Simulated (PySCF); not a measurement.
# Finite-field polarisability of Se²⁺ (selenium, charge +2)

[Ar] 3d10 4s2 4p2, high-spin 3P determinant. All numbers are calculated (PySCF 2.14, the non-relativistic Hamiltonian (point nucleus), in def2-QZVPPD (12s8p5d4f1g, 98 functions)). Frozen: [Ar] 3d10. Energy changes in a uniform field (μhartree):

```tsv
axis	F (au)	HF	MP2	CCSD	CCSD(T)
x	0.0045	-101.920	-99.476	-99.271	-99.234
x	0.009	-407.693	-397.924	-397.102	-396.955
y	0.0045	-99.466	-97.640	-97.384	-97.358
y	0.009	-397.916	-390.618	-389.590	-389.483
```

By symmetry the remaining axis equals y.

(1) Derive α along x at CCSD(T) from the two fields.

(2) And the mean polarisability at each level?

## Answers

(1) With ΔE = −αF²/2 − γF⁴/24, α = −(16 ΔE(F) − ΔE(2F))/(6F²) = 9.801 bohr³.

(2) The components xx, yy, zz at CCSD(T) are 9.801, 9.615, 9.615, the third axis being equal by symmetry to one of the two computed. Means: HF 9.904, MP2 9.704, CCSD 9.680, CCSD(T) 9.677 bohr³.
